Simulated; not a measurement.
CFNSi, SMILES `N#C[Si]F` (charge 0, multiplicity 1).

Z-matrix (Å, degrees):
```
C
N 1 1.1554
Si 1 1.9048 2 169.91
F 3 1.6009 1 97.30 2 -179.97
```
Charge 0, multiplicity 1.

Frozen-core energies in cc-pVDZ from the program at a geometry from PBE0-D3(BJ)/def2-TZVP; the HF reference has <S^2> = 0.00 and the T1 diagnostic is 0.016.

| level | energy (Ha) |
|---|---|
| HF | -480.70554 |
| MP2 | -481.24121 |
| CCSD | -481.25844 |

Problem. Estimate the energies of CCSD(T), CCSDT and CCSDT(Q), and give each level's difference from CCSDT(Q).

Solution. 
```
level     energy (Ha)  difference from CCSDT(Q) (mHa)
--------  -----------  ------------------------------
MP2        -481.24121                           39.15
CCSD       -481.25844                           21.92
CCSD(T)    -481.27744                            2.92
CCSDT      -481.27803                            2.33
CCSDT(Q)   -481.28036                            0.00
```
